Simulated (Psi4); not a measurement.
H₃Ga, singlet, geometry from GFN2-xTB (such geometries of metal compounds can be far from the true shape).

Psi4 was given this input:
```
memory 2 GB

molecule {
0 1
  Ga    0.00000000   -0.00000000    0.00000000
  H     0.66218224   -0.42756453    1.35383279
  H    -0.30059287    1.51137788   -0.28202977
  H    -0.36158937   -1.08381336   -1.07180302
}

set basis def2-tzvp

energy('scf')
print_variables()
```

What does this run give for the total energy, number of basis functions, dipole moment, nuclear repulsion energy?


```yaml
total_energy: -1924.9631 Eh
number_of_basis_functions: 66
dipole_moment: 0.00 D
nuclear_repulsion_energy: 31.9998 Eh
```
